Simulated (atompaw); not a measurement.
# PBE PAW (atompaw) dataset for Pm (Z = 61), scalar-relativistic all-electron reference.

```
Element                 : promethium (Pm)
Generator               : atompaw 4.2.0.5
Type                    : PAW
Functional              : PBE
Relativity              : scalar-relativistic
Frozen core             : [Xe]
Valence charge          : 7
Reference configuration : 4f5 5d0 6s1 6p0 (charge +1)
Partial waves           : 6s (bound): rc 3.00 bohr; 6s channel at -0.15 Ry: rc 3.00 bohr; 6p (bound, empty): rc 3.00 bohr; 6p channel at 0.55 Ry: rc 3.00 bohr; 5d (bound, empty): rc 2.25 bohr; 5d channel at 2.65 Ry: rc 3.00 bohr; 4f (bound): rc 1.35 bohr; 4f channel at 0.05 Ry: rc 1.35 bohr
Local potential         : bessel scheme, radius 2.65 bohr
Core correction         : smooth core density matched at 2.35 bohr
Augmentation charge     : besselshape compensation charge, radius 2.30 bohr; PAW radius 3.00 bohr; waves and projectors: custom polynom2 7 10 vanderbiltortho
```

All-electron outer shells of the reference configuration (PBE, scalar-relativistic, ld1.x):

```json
{"shell": "5s", "level (eV)": "-47.94", "outermost node (bohr)": "0.70", "outermost maximum (bohr)": "1.29"}
{"shell": "5p", "level (eV)": "-28.72", "outermost node (bohr)": "0.75", "outermost maximum (bohr)": "1.46"}
{"shell": "6s", "level (eV)": "-8.31", "outermost node (bohr)": "1.73", "outermost maximum (bohr)": "3.50"}
{"shell": "4f", "level (eV)": "-8.15", "outermost node (bohr)": "–", "outermost maximum (bohr)": "0.64"}
{"shell": "5d", "level (eV)": "-7.27", "outermost node (bohr)": "0.86", "outermost maximum (bohr)": "2.12"}
{"shell": "6p", "level (eV)": "-5.27", "outermost node (bohr)": "2.06", "outermost maximum (bohr)": "4.43"}
```

Question: Does the potential have ghost states?

Answer: Ghost states, extra bound levels that the all-electron valence spectrum of the same l lacks: p at -23.1 eV, s at -20.5 eV. A true bound ghost makes a file unfit for plane-wave use.

Question: Is the overlap operator S = 1 + Σ q|β⟩⟨β| positive definite (Bessel basis up to 400 Ry)?

Answer: Yes: its lowest eigenvalue is 0.33 (s channel).

Cost: the atompaw run behind this took 17 s on one thread (processor not recorded).
